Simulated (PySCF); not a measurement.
Isomers of [C7H6F]+ (charge +1), one GFN2-xTB conformer each. Single-point energies are computed at wB97X-D/def2-SVPD (PySCF, gas phase, no added dispersion term), electronic only.

```tsv
SMILES	GFN2-xTB relative energy (kcal/mol)
[CH2+]c1ccc(F)cc1	0.0
[CH2+]c1cccc(F)c1	5.1
C#C[C+]1CCC=C1F	23.5
```

Problem. What does wB97X-D/def2-SVPD give for the same structures?

Solution. 
```json
{"SMILES": "[CH2+]c1ccc(F)cc1", "wB97X-D/def2-SVPD E (Eh)": "-369.50494", "wB97X-D/def2-SVPD (kcal/mol)": "0.0", "GFN2-xTB (kcal/mol)": "0.0", "point group": "C2v"}
{"SMILES": "[CH2+]c1cccc(F)c1", "wB97X-D/def2-SVPD E (Eh)": "-369.49379", "wB97X-D/def2-SVPD (kcal/mol)": "7.0", "GFN2-xTB (kcal/mol)": "5.1", "point group": "Cs"}
{"SMILES": "C#C[C+]1CCC=C1F", "wB97X-D/def2-SVPD E (Eh)": "-369.43122", "wB97X-D/def2-SVPD (kcal/mol)": "46.3", "GFN2-xTB (kcal/mol)": "23.5", "point group": "Cs"}
```

Both levels put the same isomer lowest; measured from each level's own lowest isomer, the values differ by up to 22.8 kcal/mol (C#C[C+]1CCC=C1F: 23.5 against 46.3). 

Problem. Which frontier levels and rotational constants go with these structures?

Solution. 
```
           SMILES  HOMO (eV, wB97X-D/def2-SVPD)  LUMO (eV)     A, B, C (MHz)
[CH2+]c1ccc(F)cc1                        -15.07      -7.20  5395, 1558, 1209
[CH2+]c1cccc(F)c1                        -14.56      -7.53  3755, 1867, 1247
  C#C[C+]1CCC=C1F                        -14.79      -7.22  3360, 1873, 1220
```

Cost: 3 timed runs behind this (TDDFT wB97X-D/def2-SVPD; inputs of 14 atoms) needed 36 to 67 s of wall time each, on one thread of AMD EPYC (where recorded). Some hosts were shared, so the times are rough.
